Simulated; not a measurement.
Calculated with an electronic-structure code (gas phase, PBE0-D4/def2-TZVP geometries, no zero-point term in ΔE). CBS: MP2 limit from def2 TZ/QZ plus the TZ coupled-cluster correction, frozen cores. Functionals use def2-TZVPP. B3LYP here is the variant with VWN-RPA as its local correlation; programs differ in this. def2 core potentials past Kr. For Sb outer-core shells are correlated without core-valence functions, which leaves a few kJ/mol of doubt a bond. Each species was taken in one conformer, which may not be the lowest.

Reaction (ligand exchange at the Sb–C bond): `C[CH](N)[SbH2]` + `C=NCO` → `C=NC[O][SbH2]` + `CCN`

CCSD(T)/CBS gives -7.3 kcal/mol.

Another level gave -6.6 kcal/mol. Which?
A. HF/def2-TZVPP
B. B3LYP/def2-TZVPP
C. PBE0/def2-TZVPP
D. r2SCAN-D4/def2-TZVPP

C. PBE0 -6.6, r2SCAN-D4 -8.0, B3LYP -9.0, HF/def2-TZVPP -10.2 kcal/mol.

Largest T1 diagnostic among the species: 0.014.

In def2-TZVPP, CCSD(T) changes the Hartree–Fock value by +3.5 kcal/mol (the triples alone add +0.3 kcal/mol) and MP2 changes it by +4.4 kcal/mol.

CCSD(T)/CBS has its own doubt, a few kJ/mol and more with outer-core shells, so smaller differences from it don't rank the levels.

Wall-clock times of runs on species here (9 to 12 atoms): PBE0-D4/def2-TZVPP single point (4 runs), 1.2 to 3 s each; CCSD(T)/def2-TZVPP single point (4 runs), 19 s to 4.4 min each. They ran on 2 to 4 threads of Arm Neoverse V1 or Arm Neoverse V2 (where recorded). Some hosts were shared, and the program was a development build.
